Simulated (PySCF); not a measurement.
Isomers of C2H10O2SSi2 side by side.

PySCF, CAM-B3LYP/def2-SVPD, density fitting, gas phase; each molecule at its own GFN2-xTB geometry, one conformer. Singlet excitations by full TDDFT with frozen cores and triplets by Tamm–Dancoff TDDFT. 

Torsions of the conformers computed, which needn't be the lowest (atom-mapped SMILES):
- `[CH3:1][O:2][SiH:3]([O:4][CH3:5])[S:6][SiH3:7]`: C1–O2–Si3–O4 57°, O2–Si3–O4–C5 -171°, O2–Si3–S6–Si7 -48°
- `[CH3:1][S:2][Si@@H:3]([CH3:4])[O:5][SiH2:6][OH:7]`: C1–S2–Si3–C4 -178°, S2–Si3–O5–Si6 -31°, Si3–O5–Si6–O7 27°, H–O7–Si6–O5 -42°
- `[CH3:1][O:2][Si@@H:3]([O:4][SiH3:5])[S:6][CH3:7]`: C1–O2–Si3–O4 -168°, O2–Si3–O4–Si5 53°, O2–Si3–S6–C7 -161°
- `[CH3:1][O:2][SiH2:3][S:4][SiH2:5][O:6][CH3:7]`: C1–O2–Si3–S4 -45°, O2–Si3–S4–Si5 -167°, Si3–S4–Si5–O6 -4°, S4–Si5–O6–C7 180°
- `[CH3:1][O:2][CH2:3][S:4][SiH2:5][O:6][SiH3:7]`: C1–O2–C3–S4 173°, O2–C3–S4–Si5 -39°, C3–S4–Si5–O6 -49°
- `[CH3:1][S:2][SiH2:3][O:4][CH2:5][O:6][SiH3:7]`: C1–S2–Si3–O4 -177°, S2–Si3–O4–C5 -178°, Si3–O4–C5–O6 96°, O4–C5–O6–Si7 -20°
- `[CH3:1][O:2][SiH2:3][S:4][Si@H:5]([CH3:6])[OH:7]`: C1–O2–Si3–S4 -177°, O2–Si3–S4–Si5 -40°, Si3–S4–Si5–C6 164°, H–O7–Si5–S4 -27°
- `[CH3:1][S:2][CH2:3][O:4][SiH2:5][O:6][SiH3:7]`: C1–S2–C3–O4 -65°, S2–C3–O4–Si5 -50°, C3–O4–Si5–O6 -175°, O4–Si5–O6–Si7 67°
- `[CH3:1][O:2][SiH2:3][Si@H:4]([OH:5])[S:6][CH3:7]`: C1–O2–Si3–Si4 177°, O2–Si3–Si4–O5 180°, Si3–Si4–S6–C7 -64°, H–O5–Si4–Si3 -160°

The conformers of `CS[SiH2]C[SiH](O)O`, `OCCO[SiH2]S[SiH3]` and `CCO[SiH2]S[SiH2]O` aren't listed.

Reference: `CO[SiH](OC)S[SiH3]`, with HOMO energy -8.68 eV, LUMO energy 0.83 eV, lowest singlet excitation 6.30 eV, lowest triplet excitation 5.95 eV and mean polarisability 102.9 au.

Changes against it:

| molecule | Δ electronic energy (kcal/mol) | Δ HOMO energy (eV) | Δ LUMO energy (eV) | Δ lowest singlet excitation (eV) | Δ lowest triplet excitation (eV) | Δ mean polarisability (au) |
| --- | --- | --- | --- | --- | --- | --- |
| CO[SiH2]S[SiH2]OC | +7.3 | +0.28 | -0.22 | -0.49 | -0.45 | +0.3 |
| COCS[SiH2]O[SiH3] | +25.6 | +0.44 | -0.11 | -0.54 | -0.63 | -0.3 |
| OCCO[SiH2]S[SiH3] | +27.8 | +0.65 | -0.16 | -0.54 | -0.50 | +2.3 |
| CS[SiH2]OCO[SiH3] | +29.5 | +0.42 | -0.30 | -0.95 | -0.89 | -0.3 |
| CO[SiH2]S[Si@H](C)O | -20.1 | +0.11 | -0.12 | -0.09 | -0.11 | +0.7 |
| CCO[SiH2]S[SiH2]O | -9.1 | -0.02 | -0.10 | -0.02 | +0.10 | +0.3 |
| CSCO[SiH2]O[SiH3] | +9.5 | +0.55 | +0.03 | -0.69 | -0.78 | -1.6 |
| CO[SiH2][Si@H](O)SC | +18.4 | +0.80 | -0.71 | -1.54 | -1.48 | +3.8 |

Rows whose labels were lost:

| row | Δ electronic energy (kcal/mol) | Δ HOMO energy (eV) | Δ LUMO energy (eV) | Δ lowest singlet excitation (eV) | Δ lowest triplet excitation (eV) | Δ mean polarisability (au) |
| --- | --- | --- | --- | --- | --- | --- |
| P | -14.4 | +0.45 | -0.04 | -0.75 | -0.76 | +0.2 |
| Q | -12.4 | +0.46 | +0.04 | -0.67 | -0.72 | -2.4 |
| R | -36.8 | +0.38 | +0.09 | -0.42 | -0.47 | -2.9 |

Task: Which row belongs to which of `CS[Si@@H](C)O[SiH2]O`, `CS[SiH2]C[SiH](O)O` and `CO[Si@@H](O[SiH3])SC`?

Result: P = `CS[SiH2]C[SiH](O)O`, Q = `CO[Si@@H](O[SiH3])SC` and R = `CS[Si@@H](C)O[SiH2]O`. P and Q are told apart most clearly by the mean polarisability (+0.2 against -2.4 au); P and R are told apart most clearly by the electronic energy (-14.4 against -36.8 kcal/mol); Q and R are told apart most clearly by the electronic energy (-12.4 against -36.8 kcal/mol); Q lies nearest to the labelled row of `CSCO[SiH2]O[SiH3]`.

Task: Fit a straight line for the change of the lowest singlet excitation against that of the lowest triplet excitation over the labelled rows, and test it on P, Q and R.

Result: Over the 8 labelled rows the slope is 0.981 eV/eV, the intercept -0.03 eV, r = 0.99 and the standard error 0.081 eV. P: predicted -0.77, computed -0.75 eV; Q: predicted -0.73, computed -0.67 eV; R: predicted -0.49, computed -0.42 eV. The mean miss is 0.051 eV, against 0.13 eV for guessing the labelled rows' mean: the line carries over to these rows.

Timing: 12 timed runs behind this (TDDFT CAM-B3LYP/def2-SVPD; inputs of 17 atoms) needed 42 s to 2.9 min of wall time each (median 2.4 min), on one thread of various AMD EPYC, Arm Neoverse and Intel Xeon processors. The hosts were shared, so the times are rough.
